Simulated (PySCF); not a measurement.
## Radial density of Po²⁺ (polonium, charge +2)

MN15, [Xe] 4f14 5d10 6s2 6p2, high-spin 3P determinant. Computed with PySCF 2.14 in x2c-QZVPPall (16s10p9d6f1g, 142 functions), with scalar relativity by spin-free X2C-1e.

```json
{"r (bohr)": "0.0172", "4πr²ρ (e/bohr)": "105.7", "4πr²(ρα − ρβ)": "0.0150"}
{"r (bohr)": "0.0289", "4πr²ρ (e/bohr)": "123.0", "4πr²(ρα − ρβ)": "0.0282"}
{"r (bohr)": "0.0486", "4πr²ρ (e/bohr)": "160.1", "4πr²(ρα − ρβ)": "0.0100"}
{"r (bohr)": "0.0817", "4πr²ρ (e/bohr)": "125.7", "4πr²(ρα − ρβ)": "-0.0033"}
{"r (bohr)": "0.137", "4πr²ρ (e/bohr)": "150.4", "4πr²(ρα − ρβ)": "0.0411"}
{"r (bohr)": "0.231", "4πr²ρ (e/bohr)": "87.40", "4πr²(ρα − ρβ)": "0.0205"}
{"r (bohr)": "0.389", "4πr²ρ (e/bohr)": "95.18", "4πr²(ρα − ρβ)": "0.0310"}
{"r (bohr)": "0.654", "4πr²ρ (e/bohr)": "33.43", "4πr²(ρα − ρβ)": "0.1955"}
{"r (bohr)": "1.10", "4πr²ρ (e/bohr)": "18.55", "4πr²(ρα − ρβ)": "-0.0633"}
{"r (bohr)": "1.85", "4πr²ρ (e/bohr)": "4.824", "4πr²(ρα − ρβ)": "1.0293"}
{"r (bohr)": "3.11", "4πr²ρ (e/bohr)": "0.8493", "4πr²(ρα − ρβ)": "0.5665"}
{"r (bohr)": "5.24", "4πr²ρ (e/bohr)": "0.02044", "4πr²(ρα − ρβ)": "0.0192"}
```

Densities and radii are taken from the X2C orbitals without a picture-change correction, which distorts them close to the nucleus.

Spin-orbit coupling is strong in this species (close to jj coupling), so the high-spin LS determinant is a model state, not a physical level.

Where is the radial spin density 4πr²(ρα − ρβ) most negative, and why is it negative at all?

Around r = 1.10 bohr, down to -0.0633 e/bohr: exchange with the open shell polarises the paired shells in an unrestricted calculation.

The PySCF run behind this took 22 s on one thread of Arm Neoverse V2. The host was shared with other jobs. Work shared with other runs, such as the integrals, isn't counted.
